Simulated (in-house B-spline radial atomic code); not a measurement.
Configurations of Pa V (Pa4+), with energies counted from [Rn] 5f1. All numbers are computed (Dirac-Hartree-Fock, average of configuration; Fermi nucleus of rms radius 5.69952 fm) with a radial B-spline atomic code at the basis-set limit, not measured. Energies include first-order Breit, QED and recoil terms.

Occupations are held fixed; configurations that lie above the ionisation limit could autoionise.

```tsv
configuration	E - E(ref) (eV)	highest orbital	its <r> (bohr)
[Rn] 6d1	5.3652	6d5/2	2.385
[Rn] 7s1	8.6479	7s1/2	3.11
[Xe] 4f14 5d10 5f2 6s2 6p5	21.353	5f7/2	1.413
[Rn] 8p1	26.449	8p3/2	6.311
[Rn] 10p1	34.943	10p3/2	13.11
[Rn] 8g1	37.348	8g7/2	16.76
[Xe] 4f14 5d10 5f1 6s2 6p5 9g1	58.07	9g7/2	21.82
[Xe] 4f14 5d10 5f1 6s2 6p5 10g1	58.884	10g7/2	27.46
```

Problem. Order these further configurations by energy, lowest first.
A. [Xe] 4f14 5d9 5f1 6s2 6p6 10s1
B. [Rn] 8s1
C. [Rn] 8f1
D. [Xe] 4f14 5d9 5f1 6s2 6p6 8p1
E. [Rn] 10d1

Solution. B (23.554 eV), C (34.034 eV), E (36.259 eV), D (124.32 eV), A (131.93 eV).

Problem. How far above the reference does [Xe] 4f14 5d9 5f1 5g1 6s2 6p6 lie?

Solution. 126.92 eV; its least bound orbital is 5g7/2 with <r> = 5.325 bohr.

Problem. How far above the reference does [Xe] 4f14 5d9 5f1 6s2 6p6 10g1 lie?

Solution. 137.23 eV; its least bound orbital is 10g7/2 with <r> = 27.4 bohr.

Problem. How far above the reference does [Xe] 4f14 5d10 5f1 6s2 6p5 7g1 lie?

Solution. 55.277 eV; its least bound orbital is 7g7/2 with <r> = 12.35 bohr.

Cost: 17 timed runs behind this needed 1.8 to 6.8 s of wall time each (median 2.9 s), on one thread (processor not recorded).
